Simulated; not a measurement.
Reactions of FH₆PSi₂ (`F[SiH2]P[SiH3]`).

Gas-phase electronic energies from the program, PBE0-D4/def2-TZVP geometries. CCSD(T)/CBS adds triple-zeta CCSD(T) − MP2 to the extrapolated MP2 energy (def2 sets, frozen cores). This one scheme is used for every species. Functionals use def2-TZVPP. Elements past krypton have def2 core potentials. For Ge, Sn outer-core shells are correlated without core-valence functions, which leaves a few kJ/mol of doubt a bond. Scalar relativity is left out up to krypton. One conformer a species, not always the lowest.

| reaction | CCSD/CBS(def2) (kJ/mol) | r2SCAN-D4 (kJ/mol) | ωB97X-V (kJ/mol) | MP2/CBS(def2) (kJ/mol) |
| --- | --- | --- | --- | --- |
| `F[SiH2]P[SiH3]` + `OB(Cl)CF` → `FCB(Cl)O[SiH3]` + `F[SiH2]P` | -76 | -65 | -71 | -72 |
| `F[SiH2]P[SiH3]` + `C[NH][GeH3]` → `C[N]([GeH3])[SiH2]F` + `[SiH3]P` | -61 | -53 | -58 | -60 |
| `F[SiH2]P[SiH3]` + `[NH2][SnH2][OH]` → `[NH2][SnH]([OH])[SiH2]F` + `[SiH3]P` | 5 | 7 | 6 | 9 |
| `F[SiH2]P[SiH3]` + H₂O → `OP[SiH3]` + `F[SiH3]` | 58 | 61 | 52 | 67 |
| `F[SiH2]P[SiH3]` + `OC[SiH2]Cl` → `[SiH3]OC[SiH2]Cl` + `F[SiH2]P` | -63 | -52 | -59 | -59 |
| `F[SiH2]P[SiH3]` + `N[SiH2][SiH3]` → `F[SiH2]N[SiH2][SiH3]` + `[SiH3]P` | -58 | -51 | -55 | -55 |
| `F[SiH2]P[SiH3]` + `CBO` → `CBO[SiH2]F` + `[SiH3]P` | -84 | -74 | -78 | -78 |
| `F[SiH2]P[SiH3]` + H₂ → `F[SiH2]P` + SiH₄ | 2 | 12 | 3 | 16 |
| `F[SiH2]P[SiH3]` + `N=C=O` → `O=C=N[SiH2]F` + `[SiH3]P` | -81 | -71 | -76 | -78 |
| `F[SiH2]P[SiH3]` + `C=N` → `C=NP[SiH3]` + `F[SiH3]` | 59 | 56 | 57 | 57 |

Problem. Give the CCSD(T)/CBS values in the same order. (Best estimate.)

Solution. Computed: -72, -60, 6, 62, -59, -56, -79, 8, -76, 59 kJ/mol.

Largest T1 diagnostic: 0.018, for `N=C=O`.

Wall-clock times of runs on species here (2 to 13 atoms): PBE0-D4/def2-TZVPP single point (24 runs), 0.05 to 19 s each on 2 to 4 threads, plus one NVIDIA H100 GPU for one of the runs; PBE0-D4/def2-TZVP vibrational analysis (18 runs), 0.15 s to 5.7 min each on 2 threads, plus one NVIDIA H100 GPU for one of the runs. They ran on various AMD EPYC, Arm Neoverse and Intel Xeon processors (where recorded). Some hosts and some GPUs were shared, and the program was a development build.
